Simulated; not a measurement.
The numbers below are computed, except where a source is named.
Species: Co3+. Configuration: [Ar] 3d5 4s1 (not the ground configuration). Level of theory: scalar-relativistic Kohn-Sham, exchange-only r2SCAN, spin-polarised, spherical densities, finite nucleus; open shells are filled with parallel spins first; meta-GGA in the generalised Kohn-Sham scheme; Fermi nuclear charge, rms radius 3.7875 fm (a radial shooting solver on a logarithmic mesh with Libxc functionals).

Radial electron density D(r) = 4 pi r^2 rho(r):

r (bohr),D(r) (e/bohr),spin D(r)
0.004074,2.467,0.00194
0.005263,3.823,0.00300
0.006853,5.887,0.00459
0.008852,8.732,0.00675
0.01153,12.69,0.00965
0.01489,17.50,0.0130
0.01939,23.08,0.0163
0.02504,28.25,0.0182
0.03261,31.92,0.0170
0.04212,32.60,0.0114
0.05485,30.15,0.00246
0.07085,26.71,-0.00127
0.09226,25.88,0.0201
0.1192,29.85,0.0992
0.1552,35.66,0.297
0.2005,35.87,0.694
0.261,27.33,1.48
0.3372,17.20,2.76
0.4391,14.23,4.45
0.5672,17.30,5.68
0.7385,17.24,5.47
0.954,11.58,4.03
1.242,5.278,2.44
1.605,2.089,1.46
2.089,0.9149,0.848
2.699,0.3770,0.374
3.514,0.08653,0.0865
4.54,0.009104,0.00910
5.911,0.0003015,0.000302

D(r) has 3 maxima, at r = 0.0392, 0.178, 0.650 bohr, and minima at 0.0852, 0.418 bohr, inside which lie 2.11, 10.70 electrons.

Run time: the calculation behind this took 0.21 s (wall time) on one thread (processor not recorded).
